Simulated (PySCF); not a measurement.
Predicted microwave data (PBE0/pcSseg-1 in PySCF (dipole) on a GFN2-xTB geometry, gas phase) for one isomer of C4H13NO2Si2:

* Rotational constants: A = 1897, B = 594.3, C = 499.8 MHz
* Dipole components: |μa| = 2.95 D, |μb| = 0.42 D, |μc| = 0.20 D
* Inertial defect: -105.72 u·Å²
* κ: -0.86

**Question.** Which structure is it? (One computed conformer of each.)
A. `[CH3:1][CH2:2][O:3][Si@@H:4]([OH:5])[C@H:6]1[CH2:7][SiH2:8][NH:9]1` with C1–C2–O3–Si4 -173°, C2–O3–Si4–O5 52°, O3–Si4–O5–H 159°, O3–Si4–C6–C7 175°, Si4–C6–C7–Si8 111°, C6–C7–Si8–N9 6°, C7–Si8–N9–C6 -7°, Si4–C6–N9–Si8 -110°
B. `[OH:1][Si@@H:2]([O:3][CH2:4][SiH3:5])[C@H:6]1[CH2:7][CH2:8][NH:9]1` with H–O1–Si2–O3 -153°, O1–Si2–O3–C4 -55°, Si2–O3–C4–Si5 92°, O1–Si2–C6–C7 -55°, Si2–C6–C7–C8 122°, C6–C7–C8–N9 -12°, C7–C8–N9–C6 12°, Si2–C6–N9–C8 -132°
C. `[CH2:1]=[C:2]([CH2:3][Si@@H:4]([OH:5])[NH:6][SiH3:7])[O:8][CH3:9]` with C1–C2–C3–Si4 114°, C2–C3–Si4–O5 59°, C3–Si4–O5–H -25°, C3–Si4–N6–Si7 51°, C1–C2–O8–C9 1°
D. `[CH3:1][Si@@H:2]([SiH3:3])[CH2:4][O:5][CH2:6][C:7]([NH2:8])=[O:9]` with C1–Si2–C4–O5 -79°, Si2–C4–O5–C6 -178°, C4–O5–C6–C7 76°, O5–C6–C7–N8 29°, C6–C7–N8–H 179° and -1°
E. `[CH2:1]=[C:2]([O:3][CH3:4])[Si@H:5]([OH:6])[SiH2:7][NH:8][CH3:9]` with C1–C2–O3–C4 -1°, C1–C2–Si5–O6 164°, C2–Si5–O6–H 29°, C2–Si5–Si7–N8 -149°, Si5–Si7–N8–C9 -55°

**Answer.** D. It is C[Si@@H]([SiH3])COCC(N)=O, an asymmetric top, point group C1. The candidates at the same level (rigid rotor, commonest isotopes):

```tsv
SMILES	A (MHz)	B (MHz)	C (MHz)	μa (D)	μb (D)	μc (D)	Δ (u·Å²)	point group	rotor
O[Si@@H](OC[SiH3])[C@H]1CCN1	2405	580.3	560.0	1.67	0.01	0.69	-178.65	C1	near-prolate asymmetric top
C=C(C[Si@@H](O)N[SiH3])OC	2411	555.2	477.5	1.86	0.22	0.35	-61.59	C1	near-prolate asymmetric top
CCO[Si@@H](O)[C@H]1C[SiH2]N1	2672	565.2	542.0	0.12	0.57	0.25	-151.03	C1	near-prolate asymmetric top
C[Si@@H]([SiH3])COCC(N)=O	1897	594.3	499.8	2.95	0.42	0.20	-105.72	C1	asymmetric top
C=C(OC)[Si@H](O)[SiH2]NC	2546	546.4	484.9	1.32	0.27	0.04	-81.07	C1	near-prolate asymmetric top
```

`C=C(C[Si@@H](O)N[SiH3])OC` has A 27 % too high; `CCO[Si@@H](O)[C@H]1C[SiH2]N1` has A 41 % too high; `C=C(OC)[Si@H](O)[SiH2]NC` has A 34 % too high; `O[Si@@H](OC[SiH3])[C@H]1CCN1` has A 27 % too high. No structure here is proved a minimum.

Time and hardware: 5 timed runs behind this (PBE0/pcSseg-1 NMR shielding; inputs of 22 atoms) took 66 s to 1.8 min of wall time each (median 91 s), on one thread of various AMD EPYC, Arm Neoverse and Intel Xeon processors. The hosts were shared with other jobs.
